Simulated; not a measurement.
A set of 12 reactions (substitution), with CCSD(T)/CBS values in kJ/mol:

| reaction | ΔE |
| --- | --- |
| `C=C(F)NC` + HCl → `C=C(F)Cl` + CH₃NH₂ | 42.4 |
| `C=C(N)CN` + HI → `C=C(N)CI` + NH₃ | -37.3 |
| `CSCN` + H₂Te → `NC[TeH]` + CH₃SH | 6.9 |
| `C[O][Nb](=[NH])([OH])[F]` + `O[SiH2]S` → `CO[SiH2]S` + `[NH]=[Nb]([OH])([OH])[F]` | 17.2 |
| `F[SiH2]C=S` + `OCS` → `S=COCS` + `F[SiH3]` | 9.2 |
| `C#CC=C` + H₂Se → `C#C[SeH]` + `C=C` | 37.4 |
| `CC=C(O)O` + H–F → `OC(O)=CF` + CH₄ | 59.1 |
| `O=[CH][SnH2][OH]` + `O[SiH3]` → `O=CO[SiH3]` + `[OH][SnH3]` | -50.4 |
| `CCC=S` + `[SiH3]S` → `[SiH3]SCC=S` + CH₄ | -0.5 |
| `[SiH3]C[SiH2]Br` + `[OH][SnH3]` → `[SiH3]C[O][SnH3]` + `[SiH3]Br` | 124.9 |
| `[SiH3]C[SiH2]Cl` + H₂Se → `[SiH3]C[SeH]` + `[SiH3]Cl` | 60.4 |
| `C[CH](C)[SnH]([CH](C)C)[CH](C)C` + `C[O][In]([OH])[OH]` → `C[O][In]([OH])[O]C(C)C` + `C[CH](C)[SnH2][CH](C)C` | 44.6 |

Isolated molecules relaxed with PBE0-D4/def2-TZVP; ΔE leaves out vibrations. CCSD(T)/CBS is the MP2 limit (def2-TZVPP, def2-QZVPP) plus CCSD(T) − MP2 in def2-TZVPP, frozen cores. This one scheme is used for every species. Functionals use def2-TZVPP. B3LYP here is the variant with VWN-RPA as its local correlation; programs differ in this. Elements past krypton have def2 core potentials. For Br, I, In, Nb, Se, Sn, Te outer-core shells are correlated without core-valence functions, which leaves a few kJ/mol of doubt a bond. Scalar relativity is left out up to krypton. Each species was taken in one conformer, which may not be the lowest.

Give the mean, mean absolute and largest difference (level minus CCSD(T)/CBS, kJ/mol) for: PBE-D4, r2SCAN-D4, PBE0-D4, B3LYP-D4, ωB97X-V, PBE0, B3LYP, HF/def2-TZVPP, MP2/def2-TZVPP, SCS-MP2/def2-TZVPP, CCSD/def2-TZVPP, HF/def2-QZVPP, MP2/def2-QZVPP, MP2/CBS(def2). (Estimate.)

Computed: 
| level | mean | mean absolute | largest |
| --- | --- | --- | --- |
| PBE-D4 | -3.8 | 7.0 | -18.9 |
| r2SCAN-D4 | -3.2 | 8.4 | -20.5 |
| PBE0-D4 | -1.4 | 6.3 | -13.0 |
| B3LYP-D4 | -4.2 | 7.2 | -17.7 |
| ωB97X-V | -3.0 | 8.3 | -16.1 |
| PBE0 | -1.8 | 7.1 | -14.5 |
| B3LYP | -4.4 | 8.7 | -23.5 |
| HF/def2-TZVPP | -3.7 | 13.3 | -27.4 |
| MP2/def2-TZVPP | 0.2 | 4.3 | -7.8 |
| SCS-MP2/def2-TZVPP | -1.8 | 2.8 | -7.0 |
| CCSD/def2-TZVPP | -0.2 | 4.7 | 11.7 |
| HF/def2-QZVPP | -3.7 | 13.1 | -27.2 |
| MP2/def2-QZVPP | 0.8 | 4.5 | 10.0 |
| MP2/CBS(def2) | 1.1 | 4.8 | 12.5 |

The largest T1 diagnostic in the set is 0.021, for `[NH]=[Nb]([OH])([OH])[F]` (customary mark 0.02).

CCSD(T)/CBS is a level of theory with its own doubt, and the functionals carry their triple-zeta basis error, so these figures describe this set and don't rank the functionals.

Wall times of runs on species here (2 to 32 atoms): PBE-D4/def2-TZVPP single point (45 runs), 0.2 to 19 s each on 2 to 11 threads, plus one NVIDIA H100 GPU for 3 of the runs; r2SCAN-D4/def2-TZVPP single point (45 runs), 0.5 to 20 s each on 2 to 11 threads, plus one NVIDIA H100 GPU for 3 of the runs; MP2/def2-QZVPP single point (31 runs), 4.1 to 34 s each on 2 to 11 threads, plus one NVIDIA H100 GPU for 5 of the runs; PBE0-D4/def2-TZVP vibrational analysis (36 runs), 1.2 s to 4 min each on 2 to 4 threads, plus one NVIDIA H100 GPU for one of the runs. They ran on various AMD EPYC, Arm Neoverse and Intel Xeon processors (where recorded). Some hosts and some GPUs were shared, and the program was a development build.
